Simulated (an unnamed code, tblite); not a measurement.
Forces on the cluster BiC8⁺ at its PBE-D4/def2-SVP geometry. The state is a singlet with charge 1.

In the def2 sets Bi takes a core potential; there is no spin–orbit coupling. The xTB rows come from tblite. The restricted singlet is unstable towards broken spin symmetry at other levels; at PBE-D4/def2-TZVP this wasn't settled. The structure comes from a short search, and lower isomers may exist.

GFN1-xTB (tblite), largest force 2.83 eV/Å:

```xyz
9
positions Å, forces eV/Å
Bi    1.452   -5.610   -0.674   -0.155    0.599    0.071
C     0.625   -2.407   -0.291    0.219   -0.856   -0.106
C    -1.320    5.074    0.619    0.710   -2.713   -0.342
C    -0.018    0.081    0.006    0.042   -0.167   -0.014
C    -0.339    1.317    0.156   -0.034    0.126    0.014
C     0.947   -3.658   -0.441   -0.268    1.049    0.129
C     0.305   -1.166   -0.143   -0.066    0.251    0.028
C    -0.664    2.562    0.308    0.071   -0.269   -0.032
C    -0.988    3.807    0.460   -0.519    1.980    0.252
```

GFN2-xTB (tblite), largest force 2.46 eV/Å:

```
Bi 0.047 -0.183 -0.022
C 0.213 -0.836 -0.104
C 0.619 -2.366 -0.298
C 0.059 -0.231 -0.021
C -0.059 0.221 0.026
C -0.547 2.131 0.258
C -0.096 0.367 0.042
C 0.136 -0.518 -0.062
C -0.371 1.415 0.181
```

PBE-D4/def2-TZVP (unnamed code), largest force 0.54 eV/Å:

```
Bi -0.111 0.428 0.050
C -0.028 0.099 0.009
C 0.135 -0.516 -0.066
C -0.010 0.035 0.012
C 0.007 -0.032 -0.007
C -0.053 0.217 0.029
C 0.000 -0.002 -0.003
C 0.021 -0.077 -0.007
C 0.039 -0.152 -0.017
```

Wall-clock with 9 atoms in the input: PBE-D4/def2-TZVP single point in the unnamed code, 3.9 s on 4 threads, on Arm Neoverse V2. Time covers all that its run computed. The hosts were shared with other jobs. The unnamed code was a development build.
